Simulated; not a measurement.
Reactions of C2H5ClO2Si (`CC(=O)O[SiH2]Cl`).

Isolated molecules relaxed with PBE0-D4/def2-TZVP; ΔE leaves out vibrations. CBS: MP2 limit from def2 TZ/QZ plus the TZ coupled-cluster correction, frozen cores. This one scheme is used for every species. Functionals use def2-TZVPP. def2 core potentials past Kr. For Br, Ge, Sn outer-core shells are correlated without core-valence functions, which leaves a few kJ/mol of doubt a bond. Scalar relativity is left out up to krypton. One conformer a species, not always the lowest.

```tsv
reaction	CCSD(T)/CBS(def2) (kJ/mol)
`CC(=O)O[SiH2]Cl` + HBr → `Cl[SiH2]Br` + `CC(=O)O`	-5
`CC(=O)O[SiH2]Cl` + `C[SiH2][SiH](O)F` → `O[SiH](F)[SiH2]Cl` + `C[SiH2]OC(C)=O`	?
`CC(=O)O[SiH2]Cl` + `[CH3][Al]([NH2])[OH]` → `[NH2][Al]([OH])[SiH2]Cl` + `COC(C)=O`	171
`CC(=O)O[SiH2]Cl` + `[NH2][GeH3]` → `[NH2][GeH2][SiH2]Cl` + `CC(=O)O`	80
`CC(=O)O[SiH2]Cl` + `[SiH3]S` → `[SiH3]S[SiH2]Cl` + `CC(=O)O`	?
`CC(=O)O[SiH2]Cl` + `COC[SiH2]F` → `F[SiH2][SiH2]Cl` + `COCOC(C)=O`	131
`CC(=O)O[SiH2]Cl` + `O[SiH2]O` → `O[SiH2]O[SiH2]Cl` + `CC(=O)O`	-32
`CC(=O)O[SiH2]Cl` + `[OH][GeH2][F]` → `[OH][GeH]([F])[SiH2]Cl` + `CC(=O)O`	82
`CC(=O)O[SiH2]Cl` + `C1=[CH][SnH2][CH2]1` → `CC(=O)O[SiH3]` + `Cl[C]1=C[CH2][SnH2]1`	150
`CC(=O)O[SiH2]Cl` + `N[SiH2][SiH2]F` → `N[SiH2][SiH2]Cl` + `CC(=O)O[SiH2]F`	?
```

(1) Fill in the missing values. (An estimate is asked.)

Largest T1 diagnostic: 0.015, for `CC(=O)O`.

Results:

(1) Computed: `CC(=O)O[SiH2]Cl` + `C[SiH2][SiH](O)F` → `O[SiH](F)[SiH2]Cl` + `C[SiH2]OC(C)=O`: +2.5 kJ/mol; `CC(=O)O[SiH2]Cl` + `[SiH3]S` → `[SiH3]S[SiH2]Cl` + `CC(=O)O`: +19.4 kJ/mol; `CC(=O)O[SiH2]Cl` + `N[SiH2][SiH2]F` → `N[SiH2][SiH2]Cl` + `CC(=O)O[SiH2]F`: -19.9 kJ/mol.

Wall times of runs on species here (2 to 15 atoms): PBE0-D4/def2-TZVPP single point (27 runs), 0.5 to 6 s each on 2 to 4 threads, plus one NVIDIA H100 GPU for 2 of the runs; PBE0-D4/def2-TZVP vibrational analysis (17 runs), 3.5 s to 4.9 min each on 2 to 4 threads. They ran on various AMD EPYC, Arm Neoverse and Intel Xeon processors (where recorded). Some hosts and some GPUs were shared with other jobs. The program was a development build.
